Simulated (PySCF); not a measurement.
Substituent chemical shifts

Parent skeleton `[SiH3:1][CH:2]=[CH:3][SiH3:4]`; one hydrogen on atom 2 is replaced by X. Hydrogens on one atom are averaged.

Calculated, not measured (PySCF 2.14): GFN2-xTB structure, NMR shieldings at PBE0/pcSseg-1/GIAO. One conformer, gas phase, no relativistic terms, averaged over atoms made equivalent by symmetry, fast rotation or ring inversion.

δ = σ(ref) − σ, references computed at the same level: ²⁹Si and ¹³C and ¹H against TMS.

Parent (X = H): Si1 -85.0, C2 152.8, C3 152.8, Si4 -85.0, H(Si1) 4.21, H(C3) 7.30, H(Si4) 4.21 ppm. Effects are Δδ = δ(X) − δ(H), positive for deshielding.

(1) Give Δδ (ppm) for X = CN, CH2F, C(S)CH3.

(2) Which position responds most, and to which substituents?

## Answers

(1) 
```tsv
X	SMILES	Si1	C2	C3	Si4	H(Si1)	H(C3)	H(Si4)
CN	N#C/C([SiH3])=C/[SiH3]	+10.7	-18.9	+18.3	+1.5	+0.17	+0.78	+0.05
CH2F	FC/C([SiH3])=C\[SiH3]	+14.5	+21.9	-16.0	-8.2	+0.06	-0.51	-0.21
C(S)CH3	CC(=S)/C([SiH3])=C\[SiH3]	+17.7	+8.7	+23.7	-4.5	+0.27	+0.37	+0.13
```

(2) C2: from -18.9 ppm with CN to +21.9 ppm with CH2F.

Time and hardware: 4 timed runs behind this (PBE0/pcSseg-1 NMR shielding; inputs of 12 to 17 atoms) took 9.3 to 54 s of wall time each, on one thread of Arm Neoverse V2 (where recorded). Some hosts were shared with other jobs, which can slow a run.
